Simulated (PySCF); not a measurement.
CF$_{4}$, charge +1, doublet, at a GFN2-xTB geometry (a state made from the parent by changing its charge; the spin is typed, not shown lowest).

PySCF was given this input:
```python
from pyscf import gto, scf, dft

mol = gto.Mole()
mol.atom = '''
    F     0.01244044   -1.03918526   -0.82138004
    C    -0.00000000    0.00000000    0.00000000
    F    -0.17290567    1.13627641   -0.65856320
    F    -1.00801634   -0.07122209    0.85647908
    F     1.16848156   -0.02586906    0.62346417
'''
mol.basis = 'cc-pvdz'
mol.charge = 1
mol.spin = 1
mol.verbose = 4
mol.build()

mf = dft.UKS(mol)
mf.xc = 'blyp'
mf.kernel()
```

Problem. Estimate the <S^2> that PySCF with BLYP/cc-pVDZ returns for this input.

Solution. 0.751

Problem. What total energy does BLYP/cc-pVDZ give?

Solution. -436.947019 Ha

Problem. What is the computed Mulliken (on the basis functions themselves) charges in atom order (BLYP/cc-pVDZ)?

Solution. F1 0.13, C2 0.49, F3 0.13, F4 0.13, F5 0.13

Problem. What nuclear repulsion energy does BLYP/cc-pVDZ give?

Solution. 205.2331 Eh

Problem. Give the HOMO energy at the level BLYP/cc-pVDZ.

Solution. -18.42 eV

Problem. Estimate the number of basis functions that BLYP/cc-pVDZ returns for this input.

Solution. 70

These values belong to the state on which the SCF converged, which isn't shown to be the lowest.
